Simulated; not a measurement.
Correlation energies from several functionals, in hartree. Species: Mg [Ne] 3s2; Bi4+ [Xe] 4f14 5d10 6s1; Og [Rn] 5f14 6d10 7s2 7p6. All-electron calculation, non-relativistic Kohn-Sham, r2SCAN, spin-polarised, spherical densities, point nucleus; meta-GGA in the generalised Kohn-Sham scheme. Program: a radial shooting solver on a logarithmic mesh with Libxc functionals. Every spin shell is full or empty, so the densities are truly spherical. Functionals are evaluated on that one density, not self-consistently.

functional,Mg,Bi4+,Og
PW92,-0.88776,-8.4693,-12.885
VWN5,-0.89188,-8.5038,-12.933
PZ,-0.88516,-8.4764,-12.907
Wigner,-0.60467,-4.2915,-6.4050
Chachiyo,-0.87063,-8.3802,-12.760
LYP,-0.46010,-4.3756,-6.5797
P86,-0.46405,-5.5911,-8.7862
AM05,-0.79849,-7.9920,-12.235
OP (B88),-0.44399,-4.3043,-6.4969
TPSS,-0.41466,-4.9799,-7.8543
revTPSS,-0.42793,-5.0169,-7.9088
SCAN,-0.41014,-4.9907,-7.9012
r2SCAN,-0.41317,-5.0049,-7.9053
Tao-Mo,-0.36974,-4.8755,-7.7231

Time and hardware: 3 timed runs behind this took 0.14 to 0.38 s of wall time each, on one thread (processor not recorded).
